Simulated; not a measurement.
The structure below was handed to an optimiser as a first guess. CH8Si3 (intended: SMILES C1[SiH2][SiH2][SiH2]1), positions of C1 and Si2 exchanged.

```xyz
12

C      0.8643    -1.1574     0.0537
Si     0.7126     0.4450     1.0250
Si    -0.8426    -0.5262    -1.2120
Si    -0.7378     1.2364     0.1282
H      1.6291     1.0616     0.9235
H      0.4642     0.2457     2.0876
H      2.1236    -1.2223    -0.7022
H      0.5413    -2.3305     0.8789
H     -0.4471    -0.2184    -2.5942
H     -2.0479    -1.3396    -0.9945
H     -0.3388     2.4570    -0.5876
H     -1.9210     1.3487     0.9935
```
Charge 0, spin multiplicity 1.

Question: What does the optimisation end at, by PBE/def2-TZVP, restricted as run?

Answer: After 9 energy evaluations the energy has fallen by 236.2 kcal/mol and it is the intended molecule with like atoms exchanged. Against the start: Newly counted as bonds: C1–H7 (1.47 → 1.10 Å), C1–H8 (1.47 → 1.10 Å). The end point (C2v): first-order saddle, 84i cm⁻¹. The lowest imaginary mode moves mainly H8, H7, H10, H5, H6. The symmetry of the start probably held the run here.
Pushed off the saddle, the structure relaxes by a further 1.03 kcal/mol and now the bonds are those of the previous point (now against before: another conformation, Si–C–Si–Si torsions 25° against 0°). The end point (Cs): minimum.

Final geometry:
Distances (Å): C1–Si2 1.911, C1–Si3 1.911, C1–H7 1.098, C1–H8 1.102, Si2–Si4 2.361, Si2–H5 1.499, Si2–H6 1.500, Si3–Si4 2.361, Si3–H9 1.499, Si3–H10 1.500, Si4–H11 1.496, Si4–H12 1.499; angles (°): Si2–C1–Si3 97.1, Si2–C1–H7 116.6, Si2–C1–H8 108.8, Si3–C1–H7 116.6, Si3–C1–H8 108.8, H7–C1–H8 108.2, C1–Si2–Si4 89.4, C1–Si2–H5 110.1, C1–Si2–H6 115.7, Si4–Si2–H5 110.4, Si4–Si2–H6 121.7, H5–Si2–H6 108.2, C1–Si3–Si4 89.4, C1–Si3–H9 110.1, C1–Si3–H10 115.7, Si4–Si3–H9 110.4, Si4–Si3–H10 121.7, H9–Si3–H10 108.2, Si2–Si4–Si3 74.7, Si2–Si4–H11 122.1, Si2–Si4–H12 112.3, Si3–Si4–H11 122.1, Si3–Si4–H12 112.4, H11–Si4–H12 109.5.

Bonds are judged by distance (1.2 times the sum of covalent radii, 1.32 for bridging hydrogen, 1.5 where pieces are held stiffly; atoms across a flat four-ring of two O, N, S or halogen bridges, and doubly bridged s-block atoms, are not joined).
